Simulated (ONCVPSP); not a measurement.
**Pseudopotential generation for At (Z = 85): ONCV, PBE, fully relativistic.**

ONCVPSP 4.0.1 input, shortened (lines: element, Z, core and valence counts, functional; n l f; lmax; l rc ep ncon nbas qcut; lloc lpopt rc5 dvloc0; l nproj debl; icmod fcfact rcfact), PBE, fully relativistic:

```
  At 85.00   12    3        4      upf
    1    0    2.00
    2    0    2.00
    2    1    6.00
    3    0    2.00
    3    1    6.00
    3    2   10.00
    4    0    2.00
    4    1    6.00
    4    2   10.00
    4    3   14.00
    5    0    2.00
    5    1    6.00
    5    2   10.00
    6    0    2.00
    6    1    3.00
    2
    0    1.75    0.00    3    8    3.10
    1    2.00    0.00    4    8    4.50
    2    1.55    0.00    4    8    9.50
    4    1    1.00    6.00
    0    2    2.80
    1    2    2.10
    2    2    0.90
    3    1.50    1.20
```

Open shells are filled in proportion to 2j + 1.

In the d channel the program set the typed energies aside and used -2.090, 0.250 Ha (j = l + 1/2; the other j can differ).

**Question.** Estimate the cutoffs (Ha) at which the residual kinetic energy of the hardest occupied pseudo-wave falls to 1 and 0.1 mHa per electron.

**Answer.** 55 Ha and 86 Ha.

**Question.** Does the potential have ghost states?

**Answer.** Ghosts flagged at negative energy: s at -109.0 eV, p3/2 at -30.1 eV, p1/2 at -3.7 eV; no localised positive-energy state flagged. A true bound ghost makes a file unfit for plane-wave use.

**Question.** Which valence shell sets the plane-wave cutoff?

**Answer.** 6s: 55 Ha for 1 mHa per electron, against 32 Ha for 5d.

Its largest configuration-test error is +1.0 meV (5d10 6s2 6p2). 3 of 4 tests not solved or not reliable.

The ONCVPSP run behind this took 6.9 s (wall time) on one thread (processor not recorded).
